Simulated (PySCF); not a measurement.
# Two-photon absorption: (E)-3-methyl-2-hexene (SMILES C/C=C(\C)CCC)

Geometry:
```json
{"atom": "C1", "x (Å)": "-2.527", "y (Å)": "-1.461", "z (Å)": "0.403"}
{"atom": "C2", "x (Å)": "-1.280", "y (Å)": "-1.000", "z (Å)": "-0.292"}
{"atom": "C3", "x (Å)": "-0.659", "y (Å)": "0.178", "z (Å)": "-0.123"}
{"atom": "C4", "x (Å)": "-1.149", "y (Å)": "1.228", "z (Å)": "0.830"}
{"atom": "C5", "x (Å)": "0.592", "y (Å)": "0.513", "z (Å)": "-0.893"}
{"atom": "C6", "x (Å)": "1.831", "y (Å)": "0.739", "z (Å)": "-0.021"}
{"atom": "C7", "x (Å)": "2.217", "y (Å)": "-0.475", "z (Å)": "0.807"}
{"atom": "H8", "x (Å)": "-2.480", "y (Å)": "-1.313", "z (Å)": "1.493"}
{"atom": "H9", "x (Å)": "-3.422", "y (Å)": "-0.924", "z (Å)": "0.043"}
{"atom": "H10", "x (Å)": "-2.705", "y (Å)": "-2.531", "z (Å)": "0.226"}
{"atom": "H11", "x (Å)": "-0.840", "y (Å)": "-1.695", "z (Å)": "-1.018"}
{"atom": "H12", "x (Å)": "-1.233", "y (Å)": "2.205", "z (Å)": "0.324"}
{"atom": "H13", "x (Å)": "-2.129", "y (Å)": "0.985", "z (Å)": "1.261"}
{"atom": "H14", "x (Å)": "-0.443", "y (Å)": "1.372", "z (Å)": "1.666"}
{"atom": "H15", "x (Å)": "0.798", "y (Å)": "-0.296", "z (Å)": "-1.612"}
{"atom": "H16", "x (Å)": "0.412", "y (Å)": "1.426", "z (Å)": "-1.491"}
{"atom": "H17", "x (Å)": "2.671", "y (Å)": "1.029", "z (Å)": "-0.675"}
{"atom": "H18", "x (Å)": "1.664", "y (Å)": "1.605", "z (Å)": "0.643"}
{"atom": "H19", "x (Å)": "2.418", "y (Å)": "-1.347", "z (Å)": "0.163"}
{"atom": "H20", "x (Å)": "3.121", "y (Å)": "-0.285", "z (Å)": "1.406"}
{"atom": "H21", "x (Å)": "1.408", "y (Å)": "-0.764", "z (Å)": "1.496"}
```

Method used: TDDFT CAM-B3LYP/aug-cc-pVDZ excited states, vertical, gas phase in PySCF 2.14.0. Geometry: PBE0-D3(BJ)/def2-SVP.

(1) Give the one- and two-photon strengths of the lowest singlets.

Answers

(1) δ for parallel linear polarisation; σ at the peak of a Lorentzian of half width 0.1 eV, single beam; Ω is circular over linear.
```tsv
state	E (eV)	f	photon λ (nm)	δ (au)	σ (GM)	Ω	main
S1	5.81	0.006	427	76.2	0.94	1.11	HOMO→LUMO 0.82
S2	6.29	0.125	394	108	1.57	0.76	HOMO→LUMO+1 0.49, HOMO→LUMO+3 0.34
S3	6.36	0.027	390	36	0.53	0.76	HOMO→LUMO+2 0.71
S4	6.56	0.014	378	29.8	0.47	1.15	HOMO→LUMO+3 0.38, HOMO→LUMO+1 0.27
S5	6.74	0.195	368	96.6	1.61	0.30	HOMO→LUMO+6 0.39, HOMO→LUMO+9 0.32
S6	7.06	0.001	351	31.6	0.58	1.24	HOMO→LUMO+5 0.42, HOMO→LUMO+7 0.28
```

Cost: the PySCF run behind this (21 atoms in its input) needed 89 s on one thread of Intel Xeon Platinum 8488C. The host was shared, so the time is rough.
